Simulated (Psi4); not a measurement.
Na2, charge +1, doublet, at a GFN2-xTB geometry (such geometries of metal compounds can be far from the true shape) (a state made from the parent by changing its charge; the spin is typed, not shown lowest).

Input for Psi4:
```
memory 2 GB

molecule mol {
1 2
Na   -0.000000   -0.000000   -1.650642
Na    0.000000    0.000000    1.650642
}

set {
  basis 6-311g**
  reference uhf
}

energy('scf')
print_variables()
```

Task: Predict the number of basis functions from HF/6-311G** (Psi4).

Result: 52

Task: What is the computed <S^2> (HF/6-311G**)?

Result: 0.750

Task: What is the computed nuclear repulsion energy (HF/6-311G**)?

Result: 19.3956 Eh

The <S^2> belongs to the state on which the SCF converged, which isn't shown to be the lowest. The number of basis functions follows from the elements and the basis set alone, and the nuclear repulsion energy from the nuclear charges and the geometry.
